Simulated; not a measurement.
He+, configuration 1s1.

Calculated with a radial shooting solver on a logarithmic mesh with Libxc functionals: non-relativistic Kohn-Sham, PBEsol, spin-polarised, spherical densities, point nucleus; open shells are filled with parallel spins first.

Energy parts (Ry):
| part | energy |
|---|---|
| total | -3.93914 |
| kinetic | 3.92345 |
| electron-nucleus | -7.92208 |
| Hartree | 1.23091 |
| exchange-correlation | -1.17143 |

Orbitals (lengths in bohr, moments of r in powers of bohr; r(90%) holds 90 % of the orbital's charge):
orbital  occ.  eigenvalue (Ry)  <r^4>  r(90%)
1s up       1         -3.05123  1.600    1.37

The highest occupied level is 1s up at -41.514 eV. Virial ratio -V/T = 2.00400. Summed over all electrons, <r^2> = 0.7865 bohr^2, which gives a Langevin (diamagnetic) susceptibility term of -0.623 x 10^-6 cm^3/mol. The density falls to 0.001 e/bohr^3 at r = 2.00 bohr.

The run behind this took 0.03 s of wall time on one thread (processor not recorded).
